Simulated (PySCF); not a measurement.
A species of formula C5H8FNSi has this rotational fingerprint, computed with CAM-B3LYP/def2-SVPD in PySCF (dipole) on a GFN2-xTB geometry, gas phase:

- Rotational constants: A = 3008, B = 1382, C = 1058 MHz
- Dipole components: |μa| = 1.48 D, |μb| = 1.08 D, |μc| = 0.35 D
- Inertial defect: -56.25 u·Å²
- κ: -0.67

Task: Which structure is it? (One computed conformer of each.)
A. `[N:1]#[C:2][C@:3]1([F:4])[CH2:5][CH2:6][CH2:7][SiH2:8]1` with C2–C3–C5–C6 -160°, C3–C5–C6–C7 51°, C5–C6–C7–Si8 -40°, C6–C7–Si8–C3 16°
B. `[CH3:1][C@H:2]([SiH3:3])/[C:4]([C:5]#[N:6])=[CH:7]/[F:8]` with C1–C2–C4–C5 53°
C. `[CH3:1][SiH2:2][n:3]1[cH:4][cH:5][cH:6][c:7]1[F:8]` with C1–Si2–N3–C4 119°
D. `[CH:1]#[C:2][C@@H:3]1[CH2:4][Si@H:5]([CH2:6][F:7])[NH:8]1` with C4–Si5–C6–F7 177°, C2–C3–C4–Si5 -127°, C3–C4–Si5–C6 119°, C4–Si5–N8–C3 -8°, C2–C3–N8–Si5 130°

Result: C. It is C[SiH2]n1cccc1F, an asymmetric top, point group C1. The candidates at the same level (rigid rotor, commonest isotopes):

```csv
SMILES,A (MHz),B (MHz),C (MHz),μa (D),μb (D),μc (D),Δ (u·Å²),point group,rotor
C[SiH2]n1cccc1F,3008,1382,1058,1.48,1.08,0.35,-56.25,C1,asymmetric top
C#C[C@@H]1C[Si@H](CF)N1,3923,852.4,801.3,1.22,0.52,0.59,-91.04,C1,near-prolate asymmetric top
N#C[C@]1(F)CCC[SiH2]1,2625,1389,1241,4.73,0.13,0.54,-149.05,C1,asymmetric top
C[C@H]([SiH3])/C(C#N)=C/F,2226,1107,996.4,2.23,3.69,1.92,-176.29,C1,asymmetric top
```

`C#C[C@@H]1C[Si@H](CF)N1` has B 38 % too low; `N#C[C@]1(F)CCC[SiH2]1` has C 17 % too high; `C[C@H]([SiH3])/C(C#N)=C/F` has A 26 % too low. No structure here is proved a minimum.

Run times: 4 timed runs behind this (TDDFT CAM-B3LYP/def2-SVPD; inputs of 16 atoms) took 59 s to 2.4 min of wall time each, on one thread of Arm Neoverse V1 or Intel Xeon at 2.5 GHz (where recorded). Some hosts were shared with other jobs.
